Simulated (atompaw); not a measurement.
At (Z = 85): PAW (atompaw) pseudisation with PBE, scalar-relativistic reference atom.

- Element: At
- Generator: atompaw 4.2.0.5
- Type: PAW
- Functional: PBE
- Relativity: scalar-relativistic
- Frozen core: [Kr] 4d10 4f14 5s2
- Valence charge: 23
- Reference configuration: 5p6 5d10 6s2 6p4.5 (charge +0.5)
- Partial waves: 6s (bound): rc 1.70 bohr; 6s channel at 1.35 Ry: rc 1.70 bohr; 5p (bound): rc 1.15 bohr; 6p (bound): rc 1.70 bohr; 5d (bound): rc 1.70 bohr; 5d channel at -1.55 Ry: rc 1.40 bohr; 5f channel at 0.4 Ry: rc 1.70 bohr
- Local potential: vpsmatchnc scheme with l = 4 at 0 Ry, radius 1.45 bohr
- Core correction: smooth core density matched at 1.55 bohr
- Augmentation charge: besselshape compensation charge, radius 1.40 bohr; PAW radius 1.70 bohr; waves and projectors: custom polynom gramschmidtortho

All-electron outer shells of the reference configuration (PBE, scalar-relativistic, ld1.x):

```json
{"shell": "4f", "level (eV)": "-198.84", "outermost node (bohr)": "–", "outermost maximum (bohr)": "0.33"}
{"shell": "5s", "level (eV)": "-190.86", "outermost node (bohr)": "0.43", "outermost maximum (bohr)": "0.74"}
{"shell": "5p", "level (eV)": "-121.17", "outermost node (bohr)": "0.46", "outermost maximum (bohr)": "0.82"}
{"shell": "5d", "level (eV)": "-43.95", "outermost node (bohr)": "0.49", "outermost maximum (bohr)": "0.97"}
{"shell": "6s", "level (eV)": "-23.49", "outermost node (bohr)": "0.93", "outermost maximum (bohr)": "1.70"}
{"shell": "6p", "level (eV)": "-10.45", "outermost node (bohr)": "1.07", "outermost maximum (bohr)": "2.16"}
```

Problem. Estimate the cutoffs (Ry, on a coarse ladder) from which the occupation-weighted sum of valence levels, in a spherical-Bessel basis at the reference potential, stays within 10 and 1 mRy of its value at 400 Ry.

Solution. 70 Ry and 100 Ry.

Problem. Does the potential have ghost states?

Solution. Ghost state, extra bound levels that the all-electron valence spectrum of the same l lacks: s at -327.7 eV. A true bound ghost makes a file unfit for plane-wave use. The logarithmic derivative shows an extra or strongly shifted pseudo pole above the reference energy (f near 1.81 Ry).

Problem. Is the overlap operator S = 1 + Σ q|β⟩⟨β| positive definite (Bessel basis up to 400 Ry)?

Solution. Yes: its lowest eigenvalue is 0.15 (d channel).

Problem. Which valence shell sets the plane-wave cutoff?

Solution. 5p: its level needs 80 Ry to come within 1 mRy, against 55 Ry for 5d.

Timing: the atompaw run behind this needed 11 s of wall time on one thread (processor not recorded).
